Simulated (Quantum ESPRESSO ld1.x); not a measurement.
The numbers below are computed, except where a source is named.
All-electron atom: the mendelevium ion Md64+ in [Kr] 4d1 (the NIST ground configuration). Level of theory: Dirac Kohn-Sham, relativistic LDA (MacDonald-Vosko exchange, VWN5 correlation), spin-unpolarised, spherical densities, point nucleus; open shells fill j = l - 1/2 first (ld1.x of Quantum ESPRESSO 7.5).

Spin-orbit splittings of the eigenvalues, e(l+1/2) - e(l-1/2), with zeta = 2 splitting/(2l+1) and mean radii in bohr:

[
 {"shell": "2p", "occ.": "6", "splitting (eV)": "6071", "zeta (eV)": "4048", "<r> j=l-1/2": "0.03896", "<r> j=l+1/2": "0.05040"},
 {"shell": "3p", "occ.": "6", "splitting (eV)": "1484", "zeta (eV)": "989.0", "<r> j=l-1/2": "0.1177", "<r> j=l+1/2": "0.1370"},
 {"shell": "3d", "occ.": "10", "splitting (eV)": "288.2", "zeta (eV)": "115.3", "<r> j=l-1/2": "0.1172", "<r> j=l+1/2": "0.1227"},
 {"shell": "4p", "occ.": "6", "splitting (eV)": "508.5", "zeta (eV)": "339.0", "<r> j=l-1/2": "0.2474", "<r> j=l+1/2": "0.2754"},
 {"shell": "4d", "occ.": "1", "splitting (eV)": "100.3", "zeta (eV)": "40.12", "<r> j=l-1/2": "0.2613", "<r> j=l+1/2": "0.2686"}
]

Cost: the calculation behind this took 0.64 s of wall time on one thread of Intel Xeon at 2.6 GHz. The host was shared with other jobs.
